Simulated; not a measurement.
Task: Am III, 93 electrons, occupied as [Rn] 5f7. Calculated with a radial shooting solver on a logarithmic mesh with Libxc functionals: non-relativistic Kohn-Sham, LDA (Slater exchange, Perdew-Wang correlation), spin-polarised, spherical densities, point nucleus; open shells are filled with parallel spins first (spin-orbit coupling, left out, can overturn this in heavy ions); relativity is left out, which matters for an element this heavy. Some entries of the table are withheld. Estimate them.

| orbital | occ. | eigenvalue (hartree) | <1/r> (bohr^-1) | <r^2> (bohr^2) |
|---|---|---|---|---|
| 1s down | 1 | -3944.315 | 94.40 | 0.0003385 |
| 1s up | 1 | -3944.315 | 94.40 | 0.0003385 |
| 2s up | 1 | -688.8878 | 22.42 | 0.005185 |
| 2s down | 1 | -688.8837 | 22.42 | 0.005185 |
| 2p up | 3 | -667.4090 | 22.47 | 0.003802 |
| 2p down | 3 | -667.4066 | 22.47 | 0.003802 |
| 3s up | 1 | -175.6376 | 8.850 | 0.03110 |
| 3s down | 1 | -175.6006 | 8.850 | 0.03110 |
| 3p up | 3 | -165.0209 | 8.819 | 0.02831 |
| 3p down | 3 | -164.9864 | 8.820 | 0.02831 |
| 3d up | 5 | -145.1200 | 8.776 | 0.02135 |
| 3d down | 5 | -145.0935 | 8.776 | 0.02134 |
| 4s up | 1 | -45.21101 | 4.031 | 0.1384 |
| 4s down | 1 | -45.19033 | 4.031 | 0.1384 |
| 4p up | 3 | -40.25481 | 3.958 | 0.1384 |
| 4p down | 3 | -40.23330 | 3.959 | 0.1383 |
| 4d up | 5 | -30.98088 | 3.814 | 0.1362 |
| 4d down | 5 | -30.95695 | 3.814 | 0.1361 |
| 4f up | 7 | -18.07854 | 3.590 | 0.1257 |
| 4f down | 7 | -18.04575 | 3.591 | 0.1256 |
| 5s up | 1 | -10.16432 | 1.891 | 0.5764 |
| 5s down | 1 | -10.03301 | 1.897 | 0.5738 |
| 5p up | 3 | -8.20762 | 1.802 | 0.6262 |
| 5p down | 3 | -8.07082 | 1.808 | 0.6232 |
| 5d up | 5 | -4.76674 | (1) | 0.7738 |
| 5d down | 5 | -4.61983 | (2) | 0.7709 |
| 6s up | 1 | -1.81638 | 0.7988 | 2.912 |
| 6s down | 1 | -1.71585 | 0.7822 | 3.020 |
| 6p up | 3 | -1.27546 | (3) | 3.705 |
| 6p down | 3 | -1.19496 | (4) | 3.897 |
| 5f up | 7 | -0.85422 | (5) | 1.697 |
| 5f down | 0 | -0.71388 | (6) | 1.842 |

Result: 
(1) 5d up <1/r> (bohr^-1): 1.600
(2) 5d down <1/r> (bohr^-1): 1.606
(3) 6p up <1/r> (bohr^-1): 0.7050
(4) 6p down <1/r> (bohr^-1): 0.6848
(5) 5f up <1/r> (bohr^-1): 1.116
(6) 5f down <1/r> (bohr^-1): 1.094

Time and hardware: the run behind this took 0.46 s (wall time) on one thread (processor not recorded).
